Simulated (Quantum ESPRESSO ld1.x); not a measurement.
Q: Po LIV, 31 electrons, occupied as [Ar] 3d10 4s2 4p1. Method: Dirac Kohn-Sham, BLYP, spin-unpolarised, spherical densities, point nucleus; open shells are shared between the two j in proportion to 2j + 1; computed with ld1.x of Quantum ESPRESSO 7.5.

Spin-orbit splittings of the eigenvalues, e(l+1/2) - e(l-1/2), with zeta = 2 splitting/(2l+1) and mean radii in bohr:

shell  occ.  splitting (eV)  zeta (eV)  <r> j=l-1/2  <r> j=l+1/2
2p        6            2468       1645      0.05279      0.06192
3p        6           578.6      385.7       0.1556       0.1710
3d       10           124.2      49.68       0.1478       0.1525
4p        1               ?          ?       0.3218       0.3436
4d        0           43.05      17.22       0.3287       0.3347

Estimate the 4p splitting.

A: 198.9 eV (zeta = 132.6 eV).

The run behind this took 1 s of wall time on one thread (processor not recorded).
